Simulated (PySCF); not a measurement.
Isomers of C5H7NOSi. Computed with TDDFT PBE0/def2-SVPD, vertical, gas phase, core orbitals frozen in the response (PySCF 2.14.0, density-fitted response routines). Geometries: GFN2-xTB; one conformer of each isolated species. Triplets are in the Tamm–Dancoff approximation.

A. `[SiH3]OC1=CC=CC=N1`
B. `N(C1C=C[SiH2]C=1)C=O`
C. `O[SiH2]c1ccncc1`

Lowest singlet levels (six at most, fewer where fewer were computed) with oscillator strengths:

1. 4.47 eV (f 0.004); 5.06 eV (f 0.000); 5.40 eV (f 0.044); 6.19 eV (f 0.028); 6.36 eV (f 0.000); 6.75 eV (f 0.001); T1 3.82 eV
2. 5.22 eV (f 0.064); 5.37 eV (f 0.003); 5.94 eV (f 0.000); 6.12 eV (f 0.153); 6.45 eV (f 0.000); 6.85 eV (f 0.000); T1 4.05 eV
3. 4.07 eV (f 0.024); 4.73 eV (f 0.001); 5.61 eV (f 0.002); 5.63 eV (f 0.000); 5.77 eV (f 0.001); 6.00 eV (f 0.495); T1 2.54 eV

**Question.** Which spectrum belongs to which structure?

**Answer.** 1 = C, 2 = A, 3 = B.
- A: S1 at 5.22 eV, HOMO→LUMO (88%), HOMO-2→LUMO+1 (9%); Löwdin shares by element: HOMO carbon 50% or more, oxygen 18% (atoms not listed hold the other 32%); LUMO carbon 57% or more, nitrogen 19% (atoms not listed hold the other 24%); HOMO -7.07 and LUMO -0.88 eV; point group Cs, 3 of its 6 listed states under f = 0.0005.
- B: S1 at 4.07 eV, HOMO→LUMO (98%); Löwdin shares by element: HOMO carbon 65% or more, nitrogen 10% (atoms not listed hold the other 25%); LUMO carbon 64% or more (atoms not listed hold the other 36%); HOMO -6.54 and LUMO -1.65 eV; point group Cs, 1 of its 6 listed states under f = 0.0005.
- C: S1 at 4.47 eV, HOMO→LUMO (98%); Löwdin shares by element: HOMO nitrogen 53%, carbon 26% or more (atoms not listed hold the other 21%); LUMO carbon 44% or more, nitrogen 19% (atoms not listed hold the other 37%); HOMO -7.41 and LUMO -1.38 eV.

Run times: 3 timed runs behind this (TDDFT PBE0/def2-SVPD; inputs of 15 atoms) took 47 to 90 s of wall time each, on one thread of Arm Neoverse N1 or Arm Neoverse V1 (where recorded). Some hosts were shared with other jobs, which can slow a run.
